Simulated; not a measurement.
A structure relaxed at PBE0-D4/def2-TZVP, charge 0, multiplicity 1:

```xyz
13

Si    0.473    1.201   -1.978
O    -0.275    0.799   -0.570
C     0.186   -0.240    0.267
C    -0.727   -0.334    1.468
S    -0.201   -1.601    2.643
H     1.880    1.622   -1.728
H     0.496    0.040   -2.911
H    -0.304    2.318   -2.561
H     1.213   -0.048    0.601
H     0.187   -1.196   -0.274
H    -1.758   -0.506    1.156
H    -0.705    0.606    2.023
H    -0.464   -2.663    1.864
```

Give its formula and SMILES.

C2H8OSSi, `[SiH3]OCCS`.

Point group (tolerance 0.08 Å, 0.16 Å for H)?

C1.

Summarise the bond lengths by kind.

1 × O–Si 1.645 Å; 3 × H–Si 1.480 to 1.490 Å; 1 × C–O 1.412 Å; 1 × C–C 1.512 Å; 4 × C–H 1.091 to 1.099 Å; 1 × C–S 1.806 Å; 1 × H–S 1.343 Å.

All numbers were calculated with an electronic-structure code.

Wall times of runs on this molecule (13 atoms): PBE0-D4/def2-TZVP relaxation, 37 s; PBE0-D4/def2-TZVP vibrational analysis, 4.7 min. They ran on 4 threads (processor not recorded). The program was a development build.
